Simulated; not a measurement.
The numbers below are computed, except where a source is named.
Kinetic energies: the exact non-interacting value of the Kohn-Sham orbitals and orbital-free approximations, as 100 (|E| - |E exact|)/|E exact|, negative where the magnitude is too small. Species: Ir4+ [Xe] 4f14 5d5; Hg2+ [Xe] 4f14 5d10; Ge3+ [Ar] 3d10 4s1; Og [Rn] 5f14 6d10 7s2 7p6. Code: a radial shooting solver on a logarithmic mesh with Libxc functionals. Model: non-relativistic Kohn-Sham, PBE, spin-polarised, spherical densities, point nucleus. Every spin shell is full or empty, so the densities are truly spherical. Functionals are evaluated on that one density, not self-consistently.

functional          Ir4+     Hg2+     Ge3+       Og
exact (hartree)  16802.2  18407.5  2073.26  46322.7
Thomas-Fermi       -4.70    -4.62    -6.18    -4.08
von Weizsacker    -64.11   -64.59   -51.66   -68.94
TF + vW           +31.20   +30.78   +42.17   +26.98
TF + vW/9          -0.71    -0.69    -0.81    -0.63
TF + vW/5          +2.48    +2.46    +3.49    +2.13
revAPBEK           +0.17    +0.18    +0.27    +0.15
Pearson            -0.87    -0.84    -1.21    -0.74
LKT               +16.14   +15.91   +22.85   +13.75
PG1               +12.59   +12.40   +18.09   +10.68
DePristo-Kress     -0.21    -0.20    -0.14    -0.21
Ernzerhof          -0.49    -0.48    -0.43    -0.46

Timing: 4 timed runs behind this took 0.33 to 0.65 s of wall time each, on one thread (processor not recorded).
